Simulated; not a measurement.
All-electron atom: Xe LII in [He] 2s1 (the NIST ground configuration).

All-electron calculation, scalar-relativistic Kohn-Sham, TASK exchange with Perdew-Wang LDA correlation, spin-polarised, spherical densities, finite nucleus; open shells are filled with parallel spins first (spin-orbit coupling, left out, can overturn this in heavy ions); meta-GGA in the generalised Kohn-Sham scheme; Fermi nuclear charge, rms radius 4.7859 fm. Program: a radial shooting solver on a logarithmic mesh with Libxc functionals.

Energy parts (eV):
total: -91535.425
kinetic: 99285.882
electron-nucleus: -192405.700
Hartree: 2692.458
exchange-correlation: -1108.065

Orbitals (lengths in bohr, moments of r in powers of bohr; r(max) is where P^2 peaks):
| orbital | occ. | eigenvalue (eV) | r(max) | <r> | <1/r> |
|---|---|---|---|---|---|
| 1s up | 1 | -39752.79 | 0.01710 | 0.02650 | 58.37 |
| 1s down | 1 | -39738.47 | 0.01712 | 0.02651 | 58.33 |
| 2s up | 1 | -9741.638 | 0.09335 | 0.1079 | 14.25 |

The highest occupied level is 2s up at -9741.6 eV. Summed over all electrons, <r^2> = 0.01554 bohr^2, which gives a Langevin (diamagnetic) susceptibility term of -0.0123 x 10^-6 cm^3/mol. For comparison, the ionisation energy in NIST's Atomic Spectra Database is 9810.4 eV (theoretical). In exact Kohn-Sham theory the highest level is minus the ionisation energy, but local and semilocal functionals leave it too shallow, through self-interaction and a potential that decays too fast; potentials with the right tail come closer. Spin moment in Bohr magnetons: 1.

The run behind this needed 0.06 s of wall time on one thread (processor not recorded).
